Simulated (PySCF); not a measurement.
C$_{2}$H$_{6}$GaNO$_{2}$, singlet, geometry from GFN2-xTB (such geometries of metal compounds can be far from the true shape); DF-HF/6-31G* in PySCF.

PySCF was given this input:
```python
from pyscf import gto, scf

mol = gto.Mole()
mol.atom = '''
    Ga   -0.22840152    0.25900561   -0.96712301
    H    -1.21821828   -0.33872945   -1.93880012
    O     1.48429131    0.29052954   -1.30196559
    H     2.00699470   -0.16297456   -1.95464043
    O    -0.73550468    1.52898152    0.12004719
    H    -0.74779259    2.46780643   -0.03882855
    C     0.30659694   -1.06919559    3.09768157
    C    -0.00816444   -1.11977157    1.71013632
    N    -0.27199725   -1.18208117    0.59642172
    H     0.26594352   -0.02800708    3.41909185
    H     1.31088761   -1.45926948    3.26079528
    H    -0.41427513   -1.65571699    3.66668286
'''
mol.basis = '6-31g*'
mol.verbose = 4
mol.max_memory = 1800
mol.build()

mf = scf.RHF(mol)
mf = mf.density_fit(auxbasis='def2-universal-jkfit')
mf.kernel()
```

Question: What does PySCF print? Leave out banner, timings and long lists.

Answer: 
```
PySCF version 2.14.0

[INPUT] verbose = 4
[INPUT] num. atoms = 12
[INPUT] num. electrons = 72
[INPUT] charge = 0
[INPUT] spin (= nelec alpha-beta = 2S) = 0
[INPUT] symmetry False subgroup None
[INPUT] Mole.unit = angstrom
[INPUT] Symbol           X                Y                Z      unit          X                Y                Z       unit  Magmom
[INPUT]  1 Ga    -0.228401520000   0.259005610000  -0.967123010000 AA   -0.431616319234   0.489449667626  -1.827597617665 Bohr   0.0
[INPUT]  2 H     -1.218218280000  -0.338729450000  -1.938800120000 AA   -2.302098909139  -0.640105890825  -3.663801237074 Bohr   0.0
[INPUT]  3 O      1.484291310000   0.290529540000  -1.301965590000 AA    2.804904064972   0.549021261696  -2.460358388708 Bohr   0.0
[INPUT]  4 H      2.006994700000  -0.162974560000  -1.954640430000 AA    3.792670316454  -0.307977283671  -3.693735084702 Bohr   0.0
[INPUT]  5 O     -0.735504680000   1.528981520000   0.120047190000 AA   -1.389902408536   2.889356322321   0.226856311124 Bohr   0.0
[INPUT]  6 H     -0.747792590000   2.467806430000  -0.038828550000 AA   -1.413123193079   4.663478281141  -0.073375325314 Bohr   0.0
[INPUT]  7 C      0.306596940000  -1.069195590000   3.097681570000 AA    0.579384247230  -2.020486838693   5.853769788413 Bohr   0.0
[INPUT]  8 C     -0.008164440000  -1.119771570000   1.710136320000 AA   -0.015428555560  -2.116061589374   3.231689280472 Bohr   0.0
[INPUT]  9 N     -0.271997250000  -1.182081170000   0.596421720000 AA   -0.514000309135  -2.233809668305   1.127073705542 Bohr   0.0
[INPUT] 10 H      0.265943520000  -0.028007080000   3.419091850000 AA    0.502560417403  -0.052925710749   6.461147191232 Bohr   0.0
[INPUT] 11 H      1.310887610000  -1.459269480000   3.260795280000 AA    2.477218562986  -2.757619659136   6.162010027474 Bohr   0.0
[INPUT] 12 H     -0.414275130000  -1.655716990000   3.666682860000 AA   -0.782866535919  -3.128851650889   6.929026391037 Bohr   0.0

nuclear repulsion = 440.703894330327
number of shells = 54
number of NR pGTOs = 254
number of NR cGTOs = 114
basis = 6-31g*
ecp = {}

******** <class 'pyscf.df.df_jk.DFRHF'> ********
method = DFRHF
initial guess = minao
damping factor = 0
level_shift factor = 0
DIIS = <class 'pyscf.scf.diis.CDIIS'>
diis_start_cycle = 1
diis_space = 8
diis_damp = 0
SCF conv_tol = 1e-09
SCF conv_tol_grad = None
SCF max_cycles = 50
direct_scf = False
Set gradient conv threshold to 3.16228e-05
Initial guess from minao.
******** <class 'pyscf.df.df.DF'> ********
auxbasis = def2-universal-jkfit
init E= -2206.47034081619
  HOMO = -0.367158665528548  LUMO = 0.032159831207474  gap/eV = 10.86601
cycle= 1 E= -2206.19894240564  delta_E= 0.271  |g|= 0.906  |ddm|= 3.25
  HOMO = -0.295080787183771  LUMO = 0.100681165027935  gap/eV = 10.76923
cycle= 2 E= -2206.32008845062  delta_E= -0.121  |g|= 0.626  |ddm|= 1.08
  HOMO = -0.391098670960668  LUMO = 0.125785150082431  gap/eV = 14.06513
cycle= 3 E= -2206.39352492181  delta_E= -0.0734  |g|= 0.079  |ddm|= 0.432
  HOMO = -0.392660604979139  LUMO = 0.136392575802728  gap/eV = 14.39627
cycle= 4 E= -2206.39539374935  delta_E= -0.00187  |g|= 0.0455  |ddm|= 0.112
  HOMO = -0.392667550952666  LUMO = 0.136545653518865  gap/eV = 14.40062
cycle= 5 E= -2206.39586270072  delta_E= -0.000469  |g|= 0.0077  |ddm|= 0.0435
  HOMO = -0.392953252586009  LUMO = 0.135880981918269  gap/eV = 14.39031
cycle= 6 E= -2206.39588881441  delta_E= -2.61e-05  |g|= 0.00338  |ddm|= 0.0115
  HOMO = -0.393161665384533  LUMO = 0.136154516934368  gap/eV = 14.40343
cycle= 7 E= -2206.39589346072  delta_E= -4.65e-06  |g|= 0.00124  |ddm|= 0.00511
  HOMO = -0.393157568247028  LUMO = 0.136190506157938  gap/eV = 14.40429
cycle= 8 E= -2206.3958941933  delta_E= -7.33e-07  |g|= 0.00052  |ddm|= 0.00156
  HOMO = -0.393177690373858  LUMO = 0.136172868502774  gap/eV = 14.40436
cycle= 9 E= -2206.39589447175  delta_E= -2.78e-07  |g|= 0.00024  |ddm|= 0.000998
  HOMO = -0.393171815329515  LUMO = 0.136188264332417  gap/eV = 14.40462
cycle= 10 E= -2206.39589456291  delta_E= -9.12e-08  |g|= 8.82e-05  |ddm|= 0.000687
  HOMO = -0.393170549112844  LUMO = 0.136184001816705  gap/eV = 14.40447
cycle= 11 E= -2206.39589457386  delta_E= -1.09e-08  |g|= 1.99e-05  |ddm|= 0.00028
  HOMO = -0.393170512926385  LUMO = 0.136183853680745  gap/eV = 14.40447
cycle= 12 E= -2206.3958945742  delta_E= -3.37e-10  |g|= 7.13e-06  |ddm|= 4.99e-05
  HOMO = -0.39317019746134  LUMO = 0.136184002977691  gap/eV = 14.40446
Extra cycle  E= -2206.3958945742  delta_E= -5.91e-12  |g|= 4.19e-06  |ddm|= 1.06e-05
converged SCF energy = -2206.3958945742
```
